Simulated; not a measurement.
The program was given this input:
Input:
```yaml
crystal:
  periodic: [false, false, false]
  atoms:
    - {symbol: C, position_ang: [0.05254389, -0.57433481, -0.01733787]}
    - {symbol: C, position_ang: [0.03699099, 0.71273635, 0.02197531]}
    - {symbol: H, position_ang: [-0.84387122, -1.20149708, -0.04055811]}
    - {symbol: H, position_ang: [0.97465882, -1.13961553, -0.03048968]}
    - {symbol: H, position_ang: [-0.66799688, 1.51070337, 0.04322315]}
basis:
  gaussian:
    orbitals: 3-21G.json
hamiltonian:
  xc: hf
magnetization: {spin_polarized: true, initial_magnetization: 1}
```
The basis file holds 3-21G in the JSON format of the Basis Set Exchange.

Problem. What is the computed total energy (unnamed code with HF/3-21G)?

Solution. -76.9607 Eh

Problem. What is the computed <S^2> (HF/3-21G)?

Solution. 0.964

Problem. Give the number of basis functions at the level HF/3-21G.

Solution. 24
